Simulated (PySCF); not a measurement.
C₆H₈. Atoms are numbered in the order given.

```xyz
14

C      2.9459     0.2114     0.0000
C      1.6913    -0.1594     0.0000
C      0.4319    -0.5266     0.0000
C     -0.7278     0.3943     0.0000
C     -1.9806     0.0142    -0.7472
C     -1.9806     0.0142     0.7472
H      3.4939     0.3722     0.9355
H      3.4939     0.3722    -0.9355
H      0.2063    -1.6024     0.0000
H     -0.4625     1.4551     0.0000
H     -2.5198     0.8064    -1.2729
H     -1.9863    -0.9496    -1.2640
H     -2.5198     0.8064     1.2729
H     -1.9863    -0.9496     1.2640
```

Geometry: PBE0-D3(BJ)/def2-SVP. The values are those of a single conformer.

These are HF/def2-TZVP (PySCF) values and carry that method's errors.

ESP charges are fitted to the potential on shells at 1.4 to 2.0 van der Waals radii. Atomic charges (e):

```
atom  meta-Löwdin  Löwdin  ESP fit    IAO
----  -----------  ------  -------  -----
C1          -0.28   -0.21    -0.65  -0.34
C2           0.01   -0.09     0.23   0.01
C3          -0.13   -0.14    -0.55  -0.16
C4          -0.07   -0.20     0.24  -0.11
C5          -0.20   -0.21    -0.35  -0.26
C6          -0.20   -0.21    -0.35  -0.26
H7           0.12    0.13     0.25   0.15
H8           0.12    0.13     0.25   0.15
H9           0.12    0.15     0.26   0.14
H10          0.11    0.15     0.08   0.14
H11          0.11    0.12     0.14   0.13
H12          0.10    0.13     0.15   0.13
H13          0.11    0.12     0.14   0.13
H14          0.10    0.13     0.15   0.13
```

Computed Mayer and Wiberg (Löwdin basis) orders of the bonds:
```csv
bond,Mayer,Wiberg
C1–C2,1.94,2.18
C2–C3,1.97,2.02
C3–C4,0.94,1.19
C4–C5,0.94,1.20
C4–C6,0.94,1.20
C5–C6,0.97,1.28
C1–H7,0.95,0.88
C1–H8,0.95,0.88
C3–H9,0.93,0.81
C4–H10,0.97,0.82
C5–H11,0.98,0.88
C5–H12,0.98,0.88
C6–H13,0.98,0.88
C6–H14,0.98,0.88
```
